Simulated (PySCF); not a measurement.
Correlation energy of Ti (titanium, neutral)

[Ar] 3d4, high-spin 5D determinant (an excited configuration). Computed with PySCF 2.14 in cc-pVTZ (7s6p4d2f1g, 68 functions), with no relativity, point nucleus. Frozen: [Ar]; 4 electrons correlated.

```tsv
level	correlation energy (mhartree)
CCSD	-69.09
(T)	-3.89
CCSD(T)	-72.98
```

Diagnostics: T1 = 0.036, D1 = 0.0561, largest double amplitude 0.069.

Q: Is a single reference adequate?

A: Largely. T1 is above 0.03 while the doubles stay small, so the singles mainly relax the orbitals.
